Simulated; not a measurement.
Ionisation ladder of praseodymium, from Pr22+ to Pr43+. Each ion is in the ground configuration listed by NIST, and IE = E(next ion) - E(this ion). Method: scalar-relativistic Kohn-Sham, exchange-only LDA, spin-polarised, spherical densities, point nucleus; open shells are filled with parallel spins first (spin-orbit coupling, left out, can overturn this in heavy ions); computed with a radial shooting solver on a logarithmic mesh with Libxc functionals.

| species | configuration | IE, Delta-SCF (eV) | -e(HOMO) (eV) | HOMO | <r> HOMO (bohr) | IE, NIST (eV) | kind | error (eV) |
|---|---|---|---|---|---|---|---|---|
| Pr22+ | [Kr] 4d1 | 660.25 | 642.36 | 4d up | 0.611 | 663 | theory | -2.7 |
| Pr23+ | [Kr] | 810.02 | 791.77 | 4p | 0.591 | 803 | theory | +7.0 |
| Pr24+ | [Ar] 3d10 4s2 4p5 | 847.16 | 828.95 | 4p down | 0.586 | 840 | theory | +7.2 |
| Pr25+ | [Ar] 3d10 4s2 4p4 | 883.99 | 866.02 | 4p down | 0.581 | 880 | theory | +4.0 |
| Pr26+ | [Ar] 3d10 4s2 4p3 | 932.10 | 913.10 | 4p up | 0.576 | 920 | theory | +12.1 |
| Pr27+ | [Ar] 3d10 4s2 4p2 | 970.77 | 951.81 | 4p up | 0.571 | 985 | theory | -14.2 |
| Pr28+ | [Ar] 3d10 4s2 4p1 | 1009.1 | 990.39 | 4p up | 0.566 | 1028 | theory | -18.9 |
| Pr29+ | [Ar] 3d10 4s2 | 1129.5 | 1111.4 | 4s | 0.549 | 1124 | theory | +5.5 |
| Pr30+ | [Ar] 3d10 4s1 | 1173.6 | 1155.3 | 4s up | 0.545 | 1170 | semi-emp. | +3.7 |
| Pr31+ | [Ar] 3d10 | 2024.5 | 1979.9 | 3d | 0.240 | 2019 | theory | +5.5 |
| Pr32+ | [Ar] 3d9 | 2115.9 | 2070.8 | 3d down | 0.237 | 2108 | theory | +7.9 |
| Pr33+ | [Ar] 3d8 | 2208.5 | 2162.8 | 3d down | 0.235 | 2202 | theory | +6.5 |
| Pr34+ | [Ar] 3d7 | 2302.2 | 2256.0 | 3d down | 0.232 | 2304 | theory | -1.8 |
| Pr35+ | [Ar] 3d6 | 2396.7 | 2350.2 | 3d down | 0.230 | 2400 | theory | -3.3 |
| Pr36+ | [Ar] 3d5 | 2520.3 | 2471.7 | 3d up | 0.227 | 2501 | theory | +19.3 |
| Pr37+ | [Ar] 3d4 | 2619.8 | 2570.7 | 3d up | 0.225 | 2628 | theory | -8.2 |
| Pr38+ | [Ar] 3d3 | 2720.5 | 2670.9 | 3d up | 0.222 | 2729 | theory | -8.5 |
| Pr39+ | [Ar] 3d2 | 2822.2 | 2772.1 | 3d up | 0.220 | 2838 | theory | -15.8 |
| Pr40+ | [Ar] 3d1 | 2924.7 | 2874.2 | 3d up | 0.218 | 2941 | theory | -16.3 |
| Pr41+ | [Ar] | 3264.0 | 3219.9 | 3p | 0.245 | 3227 | theory | +37.0 |
| Pr42+ | [Ne] 3s2 3p5 | 3354.6 | 3310.7 | 3p down | 0.243 | 3319 | theory | +35.6 |
| Pr43+ | [Ne] 3s2 3p4 | 3444.1 | 3401.0 | 3p down | 0.242 | 3419 | theory | +25.1 |

Reference values: NIST Atomic Spectra Database (exp. = measured, semi-emp. = semi-empirical, theory = theoretical value adopted there). The ionisation energy per charge of the ion left behind rises most, in proportion, at Pr31+ ([Ar] 3d10), from 37.857 to 63.265 eV. Open shells are spherical and high-spin; term and fine-structure splittings are not resolved. Spin-orbit splitting is averaged out at the scalar-relativistic level.

Time and hardware: 23 timed runs behind this took 0.14 to 0.25 s of wall time each (median 0.18 s), on one thread (processor not recorded).
